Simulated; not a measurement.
Pa+, configuration [Rn] 5f2 7s2 (the NIST ground configuration).

Method: scalar-relativistic Kohn-Sham, Slater X-alpha with alpha = 0.955, spin-polarised, spherical densities, point nucleus; open shells are filled with parallel spins first (spin-orbit coupling, left out, can overturn this in heavy ions); computed with a radial shooting solver on a logarithmic mesh with Libxc functionals.

Energy parts (hartree):
total: -27374.6341
kinetic: 32088.2715
electron-nucleus: -69048.8862
Hartree: 10219.6774
exchange: -633.6967

Orbitals (lengths in bohr, moments of r in powers of bohr; r(90%) holds 90 % of the orbital's charge):
1s down: occ. 1; eigenvalue (hartree) -4168.298; <r^4> 2.059e-07; <r> 0.01384; r(90%) 0.0256; <1/r> 120.8
1s up: occ. 1; eigenvalue (hartree) -4168.298; <r^4> 2.059e-07; <r> 0.01384; r(90%) 0.0256; <1/r> 120.8
2s up: occ. 1; eigenvalue (hartree) -778.9666; <r^4> 0.00002825; <r> 0.05810; r(90%) 0.0907; <1/r> 28.47
2s down: occ. 1; eigenvalue (hartree) -778.9664; <r^4> 0.00002825; <r> 0.05810; r(90%) 0.0907; <1/r> 28.47
2p up: occ. 3; eigenvalue (hartree) -650.0596; <r^4> 0.00002545; <r> 0.05398; r(90%) 0.0883; <1/r> 23.88
2p down: occ. 3; eigenvalue (hartree) -650.0595; <r^4> 0.00002545; <r> 0.05398; r(90%) 0.0883; <1/r> 23.88
3s up: occ. 1; eigenvalue (hartree) -196.9668; <r^4> 0.0009942; <r> 0.1497; r(90%) 0.220; <1/r> 10.51
3s down: occ. 1; eigenvalue (hartree) -196.9574; <r^4> 0.0009941; <r> 0.1497; r(90%) 0.220; <1/r> 10.51
3p up: occ. 3; eigenvalue (hartree) -161.0416; <r^4> 0.001175; <r> 0.1537; r(90%) 0.230; <1/r> 9.218
3p down: occ. 3; eigenvalue (hartree) -161.0321; <r^4> 0.001175; <r> 0.1537; r(90%) 0.230; <1/r> 9.218
3d up: occ. 5; eigenvalue (hartree) -129.4690; <r^4> 0.0009031; <r> 0.1396; r(90%) 0.216; <1/r> 8.568
3d down: occ. 5; eigenvalue (hartree) -129.4614; <r^4> 0.0009030; <r> 0.1396; r(90%) 0.216; <1/r> 8.568
4s up: occ. 1; eigenvalue (hartree) -50.44556; <r^4> 0.02009; <r> 0.3242; r(90%) 0.463; <1/r> 4.591
4s down: occ. 1; eigenvalue (hartree) -50.43863; <r^4> 0.02009; <r> 0.3242; r(90%) 0.463; <1/r> 4.591
4p up: occ. 3; eigenvalue (hartree) -38.66718; <r^4> 0.02770; <r> 0.3485; r(90%) 0.503; <1/r> 4.049
4p down: occ. 3; eigenvalue (hartree) -38.66075; <r^4> 0.02769; <r> 0.3485; r(90%) 0.503; <1/r> 4.049
4d up: occ. 5; eigenvalue (hartree) -26.66605; <r^4> 0.03470; <r> 0.3613; r(90%) 0.534; <1/r> 3.663
4d down: occ. 5; eigenvalue (hartree) -26.65898; <r^4> 0.03467; <r> 0.3613; r(90%) 0.534; <1/r> 3.663
4f up: occ. 7; eigenvalue (hartree) -13.86173; <r^4> 0.04014; <r> 0.3577; r(90%) 0.554; <1/r> 3.324
4f down: occ. 7; eigenvalue (hartree) -13.85161; <r^4> 0.04004; <r> 0.3576; r(90%) 0.554; <1/r> 3.324
5s up: occ. 1; eigenvalue (hartree) -11.51368; <r^4> 0.3657; <r> 0.6761; r(90%) 0.954; <1/r> 2.067
5s down: occ. 1; eigenvalue (hartree) -11.47681; <r^4> 0.3635; <r> 0.6751; r(90%) 0.953; <1/r> 2.071
5p up: occ. 3; eigenvalue (hartree) -7.87230; <r^4> 0.6006; <r> 0.7603; r(90%) 1.08; <1/r> 1.785
5p down: occ. 3; eigenvalue (hartree) -7.82405; <r^4> 0.5960; <r> 0.7588; r(90%) 1.08; <1/r> 1.790
5d up: occ. 5; eigenvalue (hartree) -3.99851; <r^4> 1.236; <r> 0.8929; r(90%) 1.30; <1/r> 1.480
5d down: occ. 5; eigenvalue (hartree) -3.93734; <r^4> 1.226; <r> 0.8907; r(90%) 1.30; <1/r> 1.485
6s up: occ. 1; eigenvalue (hartree) -2.13082; <r^4> 8.374; <r> 1.475; r(90%) 2.09; <1/r> 0.8937
6s down: occ. 1; eigenvalue (hartree) -2.06135; <r^4> 8.576; <r> 1.482; r(90%) 2.10; <1/r> 0.8890
6p up: occ. 3; eigenvalue (hartree) -1.22787; <r^4> 19.08; <r> 1.792; r(90%) 2.57; <1/r> 0.7215
6p down: occ. 3; eigenvalue (hartree) -1.17189; <r^4> 20.09; <r> 1.811; r(90%) 2.60; <1/r> 0.7128
5f up: occ. 2; eigenvalue (hartree) -0.53660; <r^4> 11.90; <r> 1.408; r(90%) 2.25; <1/r> 0.9388
5f down: occ. 0; eigenvalue (hartree) -0.47033; <r^4> 13.74; <r> 1.435; r(90%) 2.31; <1/r> 0.9285
7s up: occ. 1; eigenvalue (hartree) -0.40415; <r^4> 280.3; <r> 3.541; r(90%) 5.04; <1/r> 0.3558
7s down: occ. 1; eigenvalue (hartree) -0.39192; <r^4> 303.1; <r> 3.610; r(90%) 5.14; <1/r> 0.3481

The highest occupied level is 7s down at -10.665 eV. The configuration is held as typed, so some empty levels lie below it. Spin moment in Bohr magnetons: 2. For comparison, the ionisation energy in NIST's Atomic Spectra Database is 11.9 eV (semi-empirical). In exact Kohn-Sham theory the highest level is minus the ionisation energy, but local and semilocal functionals leave it too shallow, through self-interaction and a potential that decays too fast; potentials with the right tail come closer.

Run time: the run behind this needed 0.4 s (wall time) on one thread (processor not recorded).
